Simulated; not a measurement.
Results of a calculation; reference values are marked as such.
Fm XXXI, configuration [Xe] 4f14 5d2.

Code: a radial shooting solver on a logarithmic mesh with Libxc functionals. Model: non-relativistic Kohn-Sham, LDA (Slater exchange, Perdew-Wang correlation), spin-unpolarised, spherical densities, point nucleus; relativity is left out, which matters for an element this heavy.

Energy parts (Ry):
total: -61794.0174
kinetic: 61781.1374
electron-nucleus: -142085.5186
Hartree: 19414.5204
exchange-correlation: -904.1567

Orbitals (lengths in bohr, moments of r in powers of bohr; r(max) is where P^2 peaks; r(90%) holds 90 % of the orbital's charge):
orbital  occ.  eigenvalue (Ry)       <r^4>   r(max)  r(90%)  <1/r>
1s          2        -8838.754   2.344e-07  0.01004  0.0269  99.39
2s          2        -1611.763  0.00003615  0.05421  0.0965  23.66
2p          6        -1566.152  0.00002228  0.04189  0.0855  23.71
3s          2        -463.4396    0.001127   0.1457   0.227  9.398
3p          6        -440.6952   0.0009675   0.1362   0.219  9.371
3d         10        -398.1424   0.0006050   0.1057   0.195  9.332
4s          2        -165.8293     0.01986   0.3131   0.462  4.361
4p          6        -154.9861     0.01991   0.3088   0.463  4.295
4d         10        -134.6890     0.01940   0.2946   0.462  4.166
4f         14        -106.4134     0.01662   0.2442   0.447  3.974
5s          2        -78.38399      0.2330   0.6064   0.849  2.261
5p          6        -73.57959      0.2531   0.6152   0.869  2.202
5d          2        -64.83448      0.2985   0.6319   0.908  2.084

The highest occupied level is 5d at -882.12 eV. The electron density at the nucleus is 7.231e+05 e/bohr^3. For comparison, the ionisation energy in NIST's Atomic Spectra Database is 909 eV (theoretical). In exact Kohn-Sham theory the highest level is minus the ionisation energy, but local and semilocal functionals leave it too shallow, through self-interaction and a potential that decays too fast; potentials with the right tail come closer. The density falls to 0.001 e/bohr^3 at r = 1.46 bohr. Summed over all electrons, <r^2> = 8.258 bohr^2, which gives a Langevin (diamagnetic) susceptibility term of -6.54 x 10^-6 cm^3/mol.

Beside tabulated values, note that spin-unpolarised runs miss the spin-polarisation part of the exchange energy of open shells.

Time and hardware: the calculation behind this took 0.11 s on one thread (processor not recorded).
